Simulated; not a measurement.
Consider the redistribution: `COB(N)S` + `[OH][Zn][SH]` → `NB(S)S` + `C[O][Zn][OH]`.

Program: an electronic-structure code. Geometries: PBE0-D4/def2-TZVP. ΔE: electronic, gas phase. CCSD(T)/CBS adds triple-zeta CCSD(T) − MP2 to the extrapolated MP2 energy (def2 sets, frozen cores). This one scheme is used for every species. Scalar relativity is left out up to krypton. Each species was taken in one conformer, which may not be the lowest.

| species | CCSD(T)/CBS(def2) energy (Eh) |
| --- | --- |
| `COB(N)S` | -594.22289 |
| `[OH][Zn][SH]` | -2252.58768 |
| `NB(S)S` | -877.55883 |
| `C[O][Zn][OH]` | -1969.20515 |

Question: Work out ΔE.

Answer: ΔE = (-877.55883) + (-1969.20515) − (-594.22289) − (-2252.58768) = 0.04659 Eh = +122.3 kJ/mol.

Largest T1 diagnostic among the species: 0.017.

From r2SCAN to r2SCAN0 (25 % exact exchange), in def2-TZVPP and without D4, ΔE moves by +7.0 kJ/mol. In def2-TZVPP, CCSD(T) changes the Hartree–Fock value by −20.3 kJ/mol (the triples alone add −2.6 kJ/mol) and MP2 changes it by −23.8 kJ/mol. At CCSD(T), def2-SVP lies −7.3 kJ/mol from the extrapolated value and def2-TZVPP −3.2 kJ/mol.

Wall times of runs on species here (5 to 11 atoms): PBE0-D4/def2-TZVPP single point (4 runs), 2.1 to 4.2 s each; PBE0-D4/def2-TZVP vibrational analysis (4 runs), 43 s to 2.3 min each. They ran on 2 to 4 threads of AMD EPYC 7R13 or Arm Neoverse V1. The hosts were shared with other jobs. The program was a development build.
